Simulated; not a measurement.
The numbers below are computed, except where a source is named.
All-electron atom: Sg3+ in [Rn] 5f14 6d3.

Code: a radial shooting solver on a logarithmic mesh with Libxc functionals. Model: Dirac Kohn-Sham, exchange-only PBE, spin-unpolarised, spherical densities, finite nucleus; open shells are shared between the two j in proportion to 2j + 1; Fermi nuclear charge, rms radius 5.97 fm (estimated from 0.836 A^(1/3) + 0.57 fm).

Energy parts (hartree):
total: -40736.9374
kinetic: 54954.2272
electron-nucleus: -109767.7526
Hartree: 14697.7980
exchange: -621.2099

Orbitals (lengths in bohr, moments of r in powers of bohr; <r^-3> diverges for s and p1/2):
| orbital | occ. | eigenvalue (hartree) | <r^-3> |
|---|---|---|---|
| 1s1/2 | 2 | -6068.954 | - |
| 2s1/2 | 2 | -1201.656 | - |
| 2p1/2 | 2 | -1167.457 | - |
| 2p3/2 | 4 | -874.5298 | 59900 |
| 3s1/2 | 2 | -317.3226 | - |
| 3p1/2 | 2 | -300.9573 | - |
| 3p3/2 | 4 | -231.0353 | 15850 |
| 3d3/2 | 4 | -205.3774 | 2860 |
| 3d5/2 | 6 | -192.6296 | 1995 |
| 4s1/2 | 2 | -88.19576 | - |
| 4p1/2 | 2 | -80.36516 | - |
| 4p3/2 | 4 | -60.89634 | 4516 |
| 4d3/2 | 4 | -48.63412 | 788.5 |
| 4d5/2 | 6 | -45.31558 | 531.9 |
| 4f5/2 | 6 | -29.17046 | 141.7 |
| 4f7/2 | 8 | -28.21820 | 129.7 |
| 5s1/2 | 2 | -22.10010 | - |
| 5p1/2 | 2 | -18.72649 | - |
| 5p3/2 | 4 | -13.41706 | 1223 |
| 5d3/2 | 4 | -8.49361 | 187.8 |
| 5d5/2 | 6 | -7.72214 | 123.8 |
| 6s1/2 | 2 | -4.27485 | - |
| 6p1/2 | 2 | -3.17992 | - |
| 6p3/2 | 4 | -2.24943 | 198.7 |
| 5f5/2 | 6 | -2.12301 | 21.19 |
| 5f7/2 | 8 | -1.98676 | 18.88 |
| 6d3/2 | 1.2 | -1.07216 | 16.99 |
| 6d5/2 | 1.8 | -1.00471 | 10.64 |

The highest occupied level is 6d5/2 at -27.339 eV. Summed over all electrons, <r^2> = 52.20 bohr^2, which gives a Langevin (diamagnetic) susceptibility term of -41.3 x 10^-6 cm^3/mol. The density falls to 0.001 e/bohr^3 at r = 3.70 bohr. For comparison, the ionisation energy in NIST's Atomic Spectra Database is 35.5 eV (semi-empirical). In exact Kohn-Sham theory the highest level is minus the ionisation energy, but local and semilocal functionals leave it too shallow, through self-interaction and a potential that decays too fast; potentials with the right tail come closer. The electron density at the nucleus is 2.052e+07 e/bohr^3.

Beside tabulated values, note that spin-unpolarised runs miss the spin-polarisation part of the exchange energy of open shells.

The calculation behind this took 0.13 s of wall time on one thread (processor not recorded).
